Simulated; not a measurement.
The rutherfordium ion Rf+ inside a hard spherical wall (all orbitals vanish at R), configuration held at [Rn] 5f14 6d1 7s2 and not refilled when levels cross. Calculated with a radial shooting solver on a logarithmic mesh with Libxc functionals: scalar-relativistic Kohn-Sham, LDA (Slater exchange, Perdew-Wang correlation), spin-unpolarised, spherical densities, finite nucleus; Fermi nuclear charge, rms radius 5.95 fm (estimated from 0.836 A^(1/3) + 0.57 fm). Eigenvalues in eV, with the zero of energy where the potential of the charges vanishes at infinity; a dash marks a level that is unbound or too diffuse for the functional's potential to be trusted. A positive occupied level is held by the wall or, in an anion where self-interaction has pushed it up, behind a barrier. The pressure on the wall is -dE/dV.

R (bohr)  E (hartree)  kinetic (hartree)    e(6p)    e(5f)    e(7s)   e(6d)  e(7p, empty)  e(7d, empty)  pressure (GPa)
free      -38442.4544          48060.195  -42.043  -26.087  -12.747  -9.690        -6.481        -2.050               0
15        -38442.4544          48060.195  -42.043  -26.087  -12.747  -9.690        -6.481        -1.970        < 0.0001
8         -38442.4530          48060.211  -41.975  -26.016  -12.690  -9.627        -6.215         0.362          0.0749
7         -38442.4483          48060.260  -41.809  -25.844  -12.534  -9.471        -5.741         2.209           0.439
5         -38442.3426          48060.972  -40.149  -24.083  -10.385  -7.705        -1.063        13.409            14.8
4         -38441.9835          48062.848  -37.410  -21.064   -4.974  -4.100         8.795        30.998             102
3.5       -38441.4369          48065.503  -34.623  -17.926    1.993   0.042        20.298        48.800             312
2.5       -38436.1756          48089.216  -16.888    0.641   52.144  27.014        91.376        143.08            4900
2         -38422.9227          48143.060   17.315   30.205   145.74  76.295        209.02        283.67           28200
1.5       -38365.5047          48353.760   141.74   112.62   440.00  240.01        553.06        666.56          245000

Run times: 10 timed runs behind this took 0.18 to 0.22 s of wall time each (median 0.2 s), on one thread (processor not recorded).
